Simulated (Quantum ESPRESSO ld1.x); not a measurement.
Values are calculated unless marked as measured or tabulated.
The tellurium ion Te2+, configuration [Kr] 4d10 5s2 5p2 (the NIST ground configuration). Level of theory: scalar-relativistic Kohn-Sham, LDA (Slater exchange, Perdew-Zunger correlation), spin-unpolarised, spherical densities, point nucleus (ld1.x of Quantum ESPRESSO 7.5).

Normalised radial functions P(r) = r R(r), r in bohr:

r,5p
0.0009651,0.0004
0.001287,0.0006
0.001703,0.0010
0.002272,0.0017
0.003006,0.0027
0.004009,0.0045
0.005304,0.0073
0.007075,0.0119
0.009361,0.0191
0.01248,0.0304
0.01665,0.0471
0.02203,0.0698
0.02939,0.0992
0.03888,0.1303
0.05186,0.1547
0.06862,0.1540
0.09152,0.1066
0.1211,0.0045
0.1615,-0.1338
0.2154,-0.2298
0.285,-0.1889
0.3801,0.0204
0.503,0.2723
0.6708,0.3600
0.8876,0.1512
1.184,-0.2651
1.566,-0.6259
2.089,-0.7501
2.786,-0.5974
3.687,-0.3277
4.917,-0.1120
6.506,-0.0228

5p: eigenvalue -22.592 eV, 3 radial nodes at r = 0.122, 0.372, 0.994 bohr, <r> = 2.33 bohr, 90 % of the charge inside 3.41 bohr.

Time and hardware: the run behind this took 0.67 s of wall time on one thread (processor not recorded).
